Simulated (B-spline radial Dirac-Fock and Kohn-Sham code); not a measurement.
# Form factor and incoherent scattering function of Rf⁸⁷⁺

System: rutherfordium as Rf⁸⁷⁺ in the configuration [Ne] 3s2 3p5 (predicted ground configuration).

Model: Dirac-Fock densities. Program: an atomic code on a B-spline grid. f₀ is the Fourier transform of the spherical electron density, S the Waller-Hartree incoherent function, and s = sin θ/λ. The electron scattering factor follows from the Mott-Bethe formula f_e = 0.023934 Å⁻¹·(Z − f₀)/s².

```
s (Å⁻¹)      f₀       S  f_e (Å)
      0  17.000   0.000        –
   0.05  16.998   0.003  832.927
    0.1  16.990   0.012  208.249
   0.15  16.978   0.026   92.568
    0.2  16.961   0.046   52.080
   0.25  16.939   0.072   33.340
    0.3  16.912   0.103   23.160
   0.35  16.881   0.140   17.021
    0.4  16.844   0.183   13.037
   0.45  16.803   0.231   10.306
    0.5  16.758   0.284    8.352
    0.6  16.653   0.405    5.807
    0.7  16.531   0.545    4.272
    0.8  16.391   0.704    3.276
    0.9  16.236   0.878    2.593
      1  16.065   1.069    2.105
    1.1  15.880   1.272    1.743
    1.2  15.681   1.488    1.468
    1.4  15.248   1.948    1.084
    1.6  14.775   2.436    0.834
    1.8  14.269   2.942    0.663
      2  13.742   3.453    0.540
    2.5  12.381   4.707    0.351
      3  11.056   5.860    0.247
    3.5   9.854   6.882    0.184
      4   8.820   7.769    0.142
      5   7.279   9.196    0.093
      6   6.279  10.277    0.065
```

f₀ starts at the number of electrons, 17, and has fallen to half at s ≈ 4.21 Å⁻¹. The sum of ⟨r²⟩ over the electrons is 0.1331 bohr². For an ion f_e diverges as s goes to zero, because of the net charge.

Values without a named source are computed, but for edge energies of neutral atoms, which are taken from tables.
